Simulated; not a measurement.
`[CH3][GeH]([F])[SiH3]` + `[OH][Cd][Cl]` → `C[O][Cd][Cl]` + `[F][GeH2][SiH3]`  (substitution at a C–Ge bond)

Gas-phase electronic energies from the program, PBE0-D4/def2-TZVP geometries. CCSD(T)/CBS is the MP2 limit (def2-TZVPP, def2-QZVPP) plus CCSD(T) − MP2 in def2-TZVPP, frozen cores. DFT in def2-TZVPP. Elements past krypton have def2 core potentials. For Cd, Ge outer-core shells are correlated without core-valence functions, which leaves a few kJ/mol of doubt a bond. Scalar relativity is left out up to krypton. Each species was taken in one conformer, which may not be the lowest.

Problem. Is it downhill or uphill in electronic energy at CCSD(T)/CBS, and by how much? (An estimate is asked.)

Solution. The program gave: Uphill: ΔE = +26.2 kcal/mol.

Problem. What do these levels give: PBE-D4, BLYP-D4, r2SCANh-D4, ωB97X-V, ωB97M-V, r2SCAN, r2SCANh, LC-ωPBE, HF/def2-SVP, MP2/def2-TZVPP, MP2/def2-QZVPP, MP2/CBS(def2)? (Estimate.)

Solution. The calculation gave: PBE-D4 23.6, BLYP-D4 22.3, r2SCANh-D4 24.4, ωB97X-V 23.5, ωB97M-V 24.6, r2SCAN 24.0, r2SCANh 24.3, LC-ωPBE 24.3, HF/def2-SVP 16.8, MP2/def2-TZVPP 27.1, MP2/def2-QZVPP 27.8, MP2/CBS(def2) 28.3 kcal/mol.

Largest T1 diagnostic among the species: 0.016.

Leaving LDA and LC-ωPBE aside and taking each functional with its dispersion term where it has one, the values, not all of them listed here, spread over 2.9 kcal/mol, from BLYP-D4 to PBE-QIDH. In def2-TZVPP, CCSD(T) changes the Hartree–Fock value by +4.1 kcal/mol (the triples alone add +0.3 kcal/mol) and MP2 changes it by +6.2 kcal/mol.

Wall times of runs on species here (4 to 11 atoms): BLYP-D4/def2-TZVPP single point (4 runs), 1.4 to 2.6 s each on 2 to 4 threads; CCSD(T)/def2-TZVPP single point (4 runs), 7 s to 3.7 min each on 2 to 4 threads, plus one NVIDIA H100 GPU for one of the runs. They ran on AMD EPYC 7R13 or Arm Neoverse V1 (where recorded). Some hosts and some GPUs were shared with other jobs. The program was a development build.
